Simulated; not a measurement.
Kinetic energies: the exact non-interacting value of the Kohn-Sham orbitals and orbital-free approximations, in hartree. Species: Xe3+ [Kr] 4d10 5s2 5p3; Ba [Xe] 6s2; N4+ [He] 2s1. Calculated with a radial shooting solver on a logarithmic mesh with Libxc functionals: non-relativistic Kohn-Sham, PBE, spin-polarised, spherical densities, point nucleus. Every spin shell is full or empty, so the densities are truly spherical. Functionals are evaluated on that one density, not self-consistently.

| functional | Xe3+ | Ba | N4+ |
|---|---|---|---|
| exact | 7229.39 | 7883.04 | 48.2656 |
| Thomas-Fermi | 6854.2 | 7476.8 | 43.472 |
| von Weizsacker | 2931.3 | 3157.3 | 45.436 |
| TF + vW/9 | 7179.9 | 7827.6 | 48.521 |
| TF + vW/5 | 7440.4 | 8108.3 | 52.559 |
| APBEK | 7236.9 | 7889.5 | 48.406 |
| revAPBEK | 7249.2 | 7902.7 | 48.804 |
| Perdew 92 | 7180.5 | 7828.3 | 48.531 |
| Thakkar | 7185.2 | 7832.4 | 48.527 |
| LKT | 8576.4 | 9328.9 | 75.110 |
| DePristo-Kress | 7220.9 | 7871.9 | 48.213 |
| Ernzerhof | 7199.1 | 7848.0 | 49.867 |

Cost: 3 timed runs behind this needed 0.12 to 0.36 s of wall time each, on one thread (processor not recorded).
